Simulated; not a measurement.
Neutral protactinium, configuration [Rn] 5f2 7s2 6f1 (not the ground configuration).

All-electron calculation, scalar-relativistic Kohn-Sham, PBE, spin-polarised, spherical densities, finite nucleus; open shells are filled with parallel spins first (spin-orbit coupling, left out, can overturn this in heavy ions); Fermi nuclear charge, rms radius 5.6995 fm. Program: a radial shooting solver on a logarithmic mesh with Libxc functionals.

Energy parts (hartree):
total: -27190.4455
kinetic: 31795.1576
electron-nucleus: -68650.9767
Hartree: 10127.6921
exchange-correlation: -462.3185

Orbitals (lengths in bohr, moments of r in powers of bohr; r(90%) holds 90 % of the orbital's charge):
orbital  occ.  eigenvalue (hartree)  r(90%)      <r^2>
1s up       1             -4148.771  0.0257  0.0002701
1s down     1             -4148.771  0.0257  0.0002701
2s up       1             -772.7262  0.0910   0.004041
2s down     1             -772.7262  0.0910   0.004041
2p up       3             -644.8370  0.0885   0.003591
2p down     3             -644.8370  0.0885   0.003591
3s up       1             -194.5033   0.221    0.02588
3s down     1             -194.4977   0.221    0.02588
3p up       3             -158.8769   0.231    0.02762
3p down     3             -158.8711   0.231    0.02762
3d up       5             -127.3327   0.217    0.02299
3d down     5             -127.3282   0.217    0.02299
4s up       1             -49.33151   0.466     0.1199
4s down     1             -49.32775   0.466     0.1199
4p up       3             -37.68078   0.506     0.1395
4p down     3             -37.67769   0.506     0.1395
4d up       5             -25.74057   0.539     0.1526
4d down     5             -25.73724   0.539     0.1526
4f up       7             -13.02006   0.562     0.1539
4f down     7             -13.01467   0.562     0.1538
5s up       1             -11.01601   0.963     0.5206
5s down     1             -10.99682   0.962     0.5197
5p up       3              -7.44522    1.09     0.6626
5p down     3              -7.41866    1.09     0.6610
5d up       5              -3.63507    1.32     0.9356
5d down     5              -3.59969    1.32     0.9325
5f up       2              -0.29781    2.51      2.944
5f down     0              -0.25933    2.59      3.096
6s up       1              -1.89325    2.14      2.530
6s down     1              -1.85125    2.14      2.546
6p up       3              -1.03277    2.65      3.819
6p down     3              -0.99890    2.67      3.874
6f up       1              -0.01720    22.2      278.3
7s up       1              -0.29281    5.37      15.69
7s down     1              -0.28416    5.44      16.11

The highest occupied level is 6f up at -0.468 eV. The configuration is held as typed, so some empty levels lie below it. Spin moment in Bohr magnetons: 3. The electron density at the nucleus is 6.298e+06 e/bohr^3 (large components only). The spin density at the nucleus is -0.09 e/bohr^3 (1s 0.03, 2s -0.35, 3s -3.34, 4s 3.31, 5s -16.13, 6s 10.17, 7s 6.22).

The calculation behind this took 0.4 s of wall time on one thread (processor not recorded).
